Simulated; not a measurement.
`CO[CH2][GeH3]` → dimethyl ether + `[GeH2]`  (germylene formation by 1,1-elimination)

Calculated with an electronic-structure code (gas phase, PBE0-D4/def2-TZVP geometries, no zero-point term in ΔE). CCSD(T)/CBS adds triple-zeta CCSD(T) − MP2 to the extrapolated MP2 energy (def2 sets, frozen cores). Functionals use def2-TZVPP. B3LYP here is the variant with VWN-RPA as its local correlation; programs differ in this. HSE06 is defined as in plane-wave codes. For Ge outer-core shells are correlated without core-valence functions, which leaves a few kJ/mol of doubt a bond. Scalar relativity is left out up to krypton. One conformer a species, not always the lowest.

CCSD(T)/CBS gives +146.2 kJ/mol.

Another level gave +143.0 kJ/mol. Which?
A. RPA@PBE/def2-TZVPP
B. HSE06/def2-TZVPP
C. PBE0-D4/def2-TZVPP
D. B3LYP/def2-TZVPP

B. HSE06 143.0, RPA@PBE/def2-TZVPP 136.5, PBE0-D4 149.4, B3LYP 115.2 kJ/mol.

What do rigid-rotor, harmonic-oscillator terms from PBE0-D4/def2-TZVP frequencies (298.15 K, 1 bar) make of the CCSD(T)/CBS value? (Estimate.)

Computed: ΔZPE = -5.6 kJ/mol, ΔH = +144.3 kJ/mol, ΔS = 145 J/(mol·K), ΔG = +101.1 kJ/mol.

Largest T1 diagnostic among the species: 0.012.

Leaving LDA and LC-ωPBE aside and taking each functional with its dispersion term where it has one, the values, not all of them listed here, spread over 43.6 kJ/mol, from BLYP-D4 to PBE-QIDH. LDA lies +45.1 kJ/mol from PBE without D4. At CCSD(T), def2-SVP lies −9.6 kJ/mol from the extrapolated value and def2-TZVPP +3.6 kJ/mol.

CCSD(T)/CBS has its own doubt, a few kJ/mol and more with outer-core shells, so smaller differences from it don't rank the levels.

Wall-clock times of runs on species here (3 to 12 atoms): CCSD(T)/def2-SVP single point (3 runs), 0.55 to 8 s each; PBE0-D4/def2-TZVPP single point (3 runs), 0.55 to 3.1 s each; PBE0-D4/def2-TZVP relaxation (3 runs), 2.7 to 21 s each; PBE0-D4/def2-TZVP vibrational analysis (3 runs), 3 s to 2.6 min each. They ran on 2 to 4 threads of Arm Neoverse V1 or Arm Neoverse V2 (where recorded). Some hosts were shared, so the times are rough. The program was a development build.
